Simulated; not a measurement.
The numbers below are computed, except where a source is named.
Ionisation ladder of krypton, from Kr to Kr21+. Each ion is in the ground configuration listed by NIST, and IE = E(next ion) - E(this ion). Code: a radial shooting solver on a logarithmic mesh with Libxc functionals. Model: Dirac Kohn-Sham, exchange-only PBE, spin-unpolarised, spherical densities, finite nucleus; open shells fill j = l - 1/2 first; Fermi nuclear charge, rms radius 4.1884 fm.

species      configuration  E (hartree)  IE, Delta-SCF (eV)  <r> HOMO (bohr)  IE, NIST (eV)       kind  error (eV)
Kr                    [Kr]  -2788.69728              13.042             1.99         14.000       exp.      -0.957
Kr+      [Ar] 3d10 4s2 4p5  -2788.21799              23.791             1.86         24.360       exp.      -0.569
Kr2+     [Ar] 3d10 4s2 4p4  -2787.34368              35.593             1.76          35.84       exp.      -0.245
Kr3+     [Ar] 3d10 4s2 4p3  -2786.03567              48.265             1.68           50.9       exp.      -2.585
Kr4+     [Ar] 3d10 4s2 4p2  -2784.26195              62.761             1.59           64.7  semi-emp.      -1.929
Kr5+     [Ar] 3d10 4s2 4p1  -2781.95551              77.038             1.54           78.5  semi-emp.      -1.452
Kr6+         [Ar] 3d10 4s2  -2779.12442              109.49             1.37         109.13     theory        +0.4
Kr7+         [Ar] 3d10 4s1  -2775.10066              126.25             1.33         125.80       exp.        +0.4
Kr8+             [Ar] 3d10  -2770.46119              231.42            0.543            233  semi-emp.        -1.6
Kr9+              [Ar] 3d9  -2761.95648              269.50            0.527            268     theory        +1.5
Kr10+             [Ar] 3d8  -2752.05243              309.42            0.512            308     theory        +1.4
Kr11+             [Ar] 3d7  -2740.68140              351.12            0.499            350     theory        +1.1
Kr12+             [Ar] 3d6  -2727.77794              394.55            0.486            391     theory        +3.5
Kr13+             [Ar] 3d5  -2713.27854              439.66            0.474            446     theory        -6.3
Kr14+             [Ar] 3d4  -2697.12132              488.36            0.461            492     theory        -3.6
Kr15+             [Ar] 3d3  -2679.17443              536.91            0.451            540     theory        -3.1
Kr16+             [Ar] 3d2  -2659.44319              587.04            0.441            591     theory        -4.0
Kr17+             [Ar] 3d1  -2637.86977              638.70            0.432            640     theory        -1.3
Kr18+                 [Ar]  -2614.39782              785.10            0.467         785.32  semi-emp.        -0.2
Kr19+         [Ne] 3s2 3p5  -2585.54598              833.97            0.461            832  semi-emp.        +2.4
Kr20+         [Ne] 3s2 3p4  -2554.89815              883.56            0.456            883  semi-emp.        +0.8
Kr21+         [Ne] 3s2 3p3  -2522.42808              933.79            0.451            945  semi-emp.       -11.2

Reference values: NIST Atomic Spectra Database (exp. = measured, semi-emp. = semi-empirical, theory = theoretical value adopted there). Errors are taken from the NIST values before rounding. The ionisation energy per charge of the ion left behind rises most, in proportion, at Kr8+ ([Ar] 3d10), from 15.781 to 25.714 eV. Against the entries that are not theoretical the mean signed error is -1.7 % and the largest -6.8 %. Spin polarisation and multiplet splitting are left out, so open shells lie too high by an amount that depends on their filling.

Beside tabulated values, note that spin-unpolarised runs miss the spin-polarisation part of the exchange energy of open shells.

Cost: 23 timed runs behind this needed 0.08 to 0.15 s of wall time each (median 0.11 s), on one thread (processor not recorded).
